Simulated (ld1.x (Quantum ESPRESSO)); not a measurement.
## Configuration tests for Cd (Z = 48) (RRKJ)

Cd, norm-conserving RRKJ (Kleinman–Bylander form), made with ld1.x (Quantum ESPRESSO) 7.5 (LDA (PZ), scalar-relativistic). Core [Ar] 3d10, reference 4s2 4p6 4d10 5s2 5p0. Waves: 4p (bound): rc 1.65 bohr; 4d (bound): rc 1.40 bohr; 4s (bound): rc 1.35 bohr. Local part: the s channel. Core correction: a·sin(br)/r model core inside 1.10 bohr.

Occupied shells without a wave of their own: 5s. They enter only through the test configuration that unscreens the potential, and ld1.x also counts them in the model core charge.

Energies are relative to the spin-unpolarised reference configuration 4s2 4p6 4d10 5s2 5p0; without spin polarisation the order of configurations can differ from experiment. Spin-polarised rows fill each open shell by Hund’s rule, majority spin first.

ld1.x takes every shell without a wave as core, so the model core holds the 5s electrons as well and exchange and correlation see them twice. This cancels in the reference configuration, but the file is broken for other ones, and its errors say nothing about a proper core correction.

| valence configuration | charge | ΔE all-electron (eV) | error AE − PS (meV) |
| --- | --- | --- | --- |
| 4s2 4p6 4d10 5s1 5p0 | +1 | 9.628 | -1988 |
| 4s2 4p6 4d10 5s0 5p0 | +2 | 27.148 | -5159 |
| 4s2 4p6 4d9 5s0 5p0 | +3 | 65.404 | -7221 |
| 4s2 4p6 4d9 5s2 5p1 | 0 | 12.594 | +456 |
| 4s2 4p6 4d10 5s1.5 5p0 | +0.5 | 3.876 | -858 |
| 4s1 4p6 4d10 5s2 5p0 | +1 | 113.449 | -71 |
| 4s2 4p6 4d9 5s2 5p0 | +1 | 18.146 | -77 |
| 4s2 4p6 4d10 5s1 5p0 (spin-polarised) | +1 | 9.439 | -2036 |
| 4s2 4p6 4d9 5s0 5p0 (spin-polarised) | +3 | 65.228 | -7206 |

Levels in the configuration 4s2 4p6 4d10 5s1.5 5p0:

```json
{"level": "4s", "all-electron (eV)": "-110.127", "pseudo (eV)": "-110.663"}
{"level": "4p", "all-electron (eV)": "-71.277", "pseudo (eV)": "-71.796"}
{"level": "4d", "all-electron (eV)": "-16.156", "pseudo (eV)": "-16.630"}
{"level": "5s", "all-electron (eV)": "-9.590", "pseudo (eV)": "-11.572"}
```

These tests converged, but a pseudo level misses the all-electron one widely, so the file describes the atom poorly there or has found another state: 4s2 4p6 4d10 5s1 5p0: 5s by 2.5 eV; 4s2 4p6 4d10 5s0 5p0: empty 5s by 3.9 eV; 4s2 4p6 4d9 5s0 5p0: empty 5s by 5.0 eV; 4s2 4p6 4d10 5s1.5 5p0: 5s by 2.0 eV; 4s1 4p6 4d10 5s2 5p0: 5s by 2.5 eV; 4s2 4p6 4d9 5s2 5p0: 5s by 2.4 eV.

The potential misses its own reference levels by up to 1.5 eV, so it is not fit for use.

Timing: the run behind this took 2.1 s (wall time) on one thread (processor not recorded).
